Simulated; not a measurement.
Coulomb parameter of the 5f shell of the californium ion Cf2+ in the model configuration [Rn] 5f9 7s1, as a second difference U = [E(n + 0.5) + E(n - 0.5) - 2 E(n)] / (0.5)^2 with all orbitals relaxed. "Bare": the charge of the atom changes with n. "Screened": the 7s shell takes up the change at fixed total charge, which measures U(5f,5f) + U(7s,7s) - 2 U(5f,7s). Calculated with a radial shooting solver on a logarithmic mesh with Libxc functionals: scalar-relativistic Kohn-Sham, LDA (Slater exchange, Perdew-Wang correlation), spin-unpolarised, spherical densities, finite nucleus; Fermi nuclear charge, rms radius 5.84 fm (estimated from 0.836 A^(1/3) + 0.57 fm). Estimate both.

Answer. U(bare) = 14.434 eV, U(screened by 7s) = 4.312 eV, against the Slater integral F0(5f,5f) = 21.942 eV with frozen orbitals.

Cost: 5 timed runs behind this took 0.18 to 0.19 s of wall time each (median 0.18 s), on one thread (processor not recorded).
